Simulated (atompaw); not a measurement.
## Logarithmic derivatives: gadolinium, PAW (atompaw)

atompaw 4.2.0.5 input, output lines left out:

```
Gd 64
GGA-PBE scalarrelativistic loggrid 2001 logderivrange -5 5 251
6 6 5 4 0 0
6 0 0.5
6 1 0
5 2 1
4 3 7
0 0 0
c
c
c
c
c
v
c
c
c
v
v
c
c
v
v
3
2.80 2.60 2.55 2.50
y
3.4
n
n
y
-0.05
n
y
-0.8
n
custom polynom gramschmidtortho sinc
bessel
2.80
2.80
1.70
2.80
0.70
2.80
1.25
1.25
```

The phase is arctan(r·u′/u) with u = r·R(r), unwrapped; energies in Ry, scanned from -5 to 5 Ry. A pole is an energy at which the radial function vanishes at the test radius. The pseudo phase is shifted by a multiple of π to meet the all-electron one at the reference energy, and phase errors are pseudo minus all-electron; the curves can meet again beyond the range given. Levels narrower than the energy grid can be missing from the lists of poles.

| channel | radius (bohr) | reference energy (Ry) | poles, all-electron | poles, pseudo | unbroken range about the reference energy with phases within 0.05 rad | phase error 1 Ry above the reference energy (rad) |
| --- | --- | --- | --- | --- | --- | --- |
| s | 2.81 | -0.89 | -4.32, 2.15 | -3.44, 2.14 | above -3.2 | -0.001 |
| p | 2.81 | -0.60 | -2.54, 3.57 | -2.54, 3.52 | the whole range | -0.002 |
| d | 2.81 | -0.86 | -0.06 | -0.06, 2.50 | below 1.5 | -0.000 |
| f | 2.81 | -1.37 | -1.33, 2.90 | -1.33, 3.13 | below 3.9 | +0.000 |

Note: ghost state, extra bound levels that the all-electron valence spectrum of the same l lacks: s at -47.4 eV. A true bound ghost makes a file unfit for plane-wave use. The 5d radius (0.70 bohr) lies inside the outermost node of the all-electron wave (0.79 bohr), which a nodeless pseudo-wave cannot match soundly.

Phases in the d channel:

```tsv
E (Ry)	all-electron	pseudo
-5.00	1.393	1.392
-4.52	1.381	1.380
-4.04	1.366	1.365
-3.56	1.346	1.345
-3.08	1.319	1.318
-2.60	1.279	1.278
-2.12	1.210	1.210
-1.64	1.054	1.053
-1.16	0.372	0.372
-0.68	-1.189	-1.189
-0.20	-1.525	-1.525
0.28	-1.651	-1.651
0.76	-1.741	-1.743
1.24	-1.840	-1.856
1.72	-2.002	-2.146
2.20	-2.402	-4.238
2.68	-3.493	-4.840
3.16	-4.208	-5.190
3.64	-4.441	-6.171
4.12	-4.548	-7.234
4.60	-4.610	-7.534
```

Run time: the atompaw run behind this took 6.6 s (wall time) on one thread (processor not recorded).
